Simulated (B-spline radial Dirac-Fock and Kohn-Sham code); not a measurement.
# Elastic scattering of 107 keV electrons by neutral radium

These are calculated numbers from a radial atomic solver; the model is relativistic (Dirac) partial waves in the static field of the Dirac-Fock atom with Furness-McCarthy exchange, without polarisation or absorption potentials.

```csv
θ (°),dσ/dΩ (a₀²/sr),Sherman function
0,1910,0.000
0.5,632,0.000
1,199,0.000
2,40.0,0.000
4,5.58,0.000
8,0.619,0.000
12,0.162,0.001
16,0.0594,0.004
24,0.0142,0.016
32,0.00524,0.033
45,0.00170,0.037
60,0.000731,-0.029
75,0.000407,-0.155
90,0.000262,-0.299
105,0.000186,-0.417
120,0.000143,-0.474
135,0.000118,-0.453
150,0.000104,-0.354
165,9.63e-05,-0.193
180,9.39e-05,0.000
```

The total elastic cross section is 1.04 a₀², the first transport cross section 0.00566 a₀² and the second, weighted with (3/2) sin²θ, 0.0122 a₀². The mean deflection is ⟨1 − cos θ⟩ = 0.00542, and 0.093 % of the collisions scatter beyond 90°.
